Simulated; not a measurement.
Q: At32+, configuration [Kr] 4d10 4f7. Calculated with a radial shooting solver on a logarithmic mesh with Libxc functionals: scalar-relativistic Kohn-Sham, r2SCAN, spin-polarised, spherical densities, finite nucleus; open shells are filled with parallel spins first (spin-orbit coupling, left out, can overturn this in heavy ions); meta-GGA in the generalised Kohn-Sham scheme; Fermi nuclear charge, rms radius 5.5391 fm. Some entries of the table are withheld. Estimate them.

orbital,occ.,eigenvalue (hartree),<r^2> (bohr^2)
1s down,1,-3568.112,0.0003253
1s up,1,-3568.111,0.0003253
2s up,1,-681.6549,0.004909
2s down,1,-681.6486,0.004908
2p up,3,-585.9558,0.004237
2p down,3,-585.9482,0.004236
3s up,1,-197.5697,0.03133
3s down,1,-197.1224,0.03123
3p up,3,-170.2734,0.03270
3p down,3,-169.8123,0.03259
3d up,5,-143.6992,0.02711
3d down,5,-143.3479,0.02698
4s up,1,-75.32175,0.1389
4s down,1,-74.69702,0.1396
4p up,3,-65.92451,0.1552
4p down,3,-65.33855,0.1562
4d up,5,-55.62826,(1)
4d down,5,-55.03224,(2)
4f up,7,(3),0.1499
4f down,0,(4),0.1518

A: 
(1) 4d up <r^2> (bohr^2): 0.1630
(2) 4d down <r^2> (bohr^2): 0.1643
(3) 4f up eigenvalue (hartree): -44.85839
(4) 4f down eigenvalue (hartree): -44.15971

Time and hardware: the calculation behind this took 0.16 s on one thread (processor not recorded).
